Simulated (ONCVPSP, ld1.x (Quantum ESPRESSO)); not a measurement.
**Hardness and transferability of assorted potentials**

Generated with ld1.x 7.5 (TM, RRKJ, ultrasoft, PAW), atompaw 4.2 or ONCVPSP 4.0.1. The cutoff is in Ry: for ld1.x and atompaw files where the sum of valence levels is converged to 10 mRy in a Bessel basis, for ONCV files where the hardest occupied wave has 1 mHa per electron of residual kinetic energy. The error is the largest all-electron minus pseudo excitation energy over each file’s own test configurations (ionisations up to +4, promotions, holes and added fractions of an electron), all of which were solved. The labels leave out finer settings (local radius, basis sizes, second energies), which also bear on the numbers. Spin-polarised tests are not counted. The rows are a selection from randomly drawn settings: files with unsolved tests, undetermined cutoffs or missed reference levels are left out.

A true bound ghost makes a file unfit for plane-wave use even where its test errors are small: the radial tests pick states by their node count and pass the ghost by.

```csv
element,potential,cutoff (Ry),largest error (meV),bound ghosts
S,"ultrasoft, LDA (PZ), scalar-relativistic, rc 1.60/1.85 (sp), local smoothed, core correction yes, reference 3s2 3p3.75",18,+168,none
As,"ONCV, PW91, scalar-relativistic, rc 1.05/0.95/1.05 (spd), local smoothed, core correction no, reference 3s2 3p6 3d10 4s2 4p1, qcut 11.7/12.8/16.1, projectors 2/2/2",202,+3.0,none
Ru,"ONCV, PBE, scalar-relativistic, rc 1.60/1.60/1.90 (spd), local smoothed, core correction no, reference 4s2 4p6 4d7 5s1, qcut 5.7/9.3/8.3, projectors 2/2/2",61,-2.1,none
Xe,"ONCV, PBE, scalar-relativistic, rc 1.70/1.85 (sp), local smoothed, core correction yes, reference 5s2 5p5.75, qcut 3.3/5.2, projectors 3/2",93,-329,none
Ir,"ONCV, PBE, scalar-relativistic, rc 1.70/1.70/2.25 (spd), local smoothed, core correction yes, reference 5s2 5p6 5d7 6s1 6p1, qcut 5.6/8.3/6.1, projectors 3/3/2",38,-12,none
Tl,"ONCV, LDA (Perdew-Wang 92), scalar-relativistic, rc 2.05/2.45 (sp), local smoothed, core correction yes, reference 6s2 6p1, qcut 2.8/3.5, projectors 1/2",22,-697,none
U,"ONCV, PBE, scalar-relativistic, rc 2.45/3.00/3.50/1.20 (spdf), local smoothed, core correction no, reference 5f2 6s2 6p6 6d2 7s2, qcut 5.5/5.2/4/9.1, projectors 2/1/2/2",273,-69,"s, p"
```

(1) Fill in the row for Np: ONCV, PBE, fully relativistic, rc 2.65/2.00/4.00/1.90 (spdf), local smoothed, core correction yes, reference 5f4 6s2 6p6 6d1.5 7s1.5, qcut 5.6/3.9/3.8/7.3, projectors 2/2/2/2.

Answers

(1) cutoff 54 Ry, largest error -6.3 meV, bound ghosts: d5/2.

Cost: 8 timed runs behind this took 1.7 to 9.6 s of wall time each (median 5.6 s), on one thread (processor not recorded).
